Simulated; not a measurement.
Results of a calculation; reference values are marked as such.
Polarisability of neutral californium, [Rn] 5f10 7s2, at imaginary frequency. Code: a radial shooting solver on a logarithmic mesh with Libxc functionals. Model: scalar-relativistic Kohn-Sham, exchange-only LDA, spin-polarised, spherical densities, finite nucleus; open shells are filled with parallel spins first (spin-orbit coupling, left out, can overturn this in heavy ions); Fermi nuclear charge, rms radius 5.84 fm (estimated from 0.836 A^(1/3) + 0.57 fm). Response by self-consistent Sternheimer equations with the Hartree and adiabatic exchange-only LDA kernel, the relativistic mass of each level held fixed and spin-orbit coupling left out.

w (hartree)  alpha1(iw) (bohr^3)
0.00266                    132.1
0.0143                     130.6
0.0360                     122.9
0.0697                     103.9
0.118                      76.27
0.186                      50.00
0.280                      31.16
0.413                      19.49
0.605                      12.52
0.892                      8.156
1.35                       5.155
2.12                       2.987
3.59                       1.480
6.94                      0.5551
17.5                      0.1221

Static values: alpha1 = 132.2 bohr^3 (19.58 angstrom^3; uncoupled 254.6). C6 = 1948, triple-dipole C9 = 180600 atomic units. One-pole (London) frequency 4 C6 / (3 alpha1^2) = 0.149 hartree, against 0.060 for minus the highest occupied eigenvalue. Recommended static value: 122 bohr^3 (Schwerdtfeger and Nagle, 2023 table).

The run behind this took 2 s of wall time on one thread (processor not recorded).
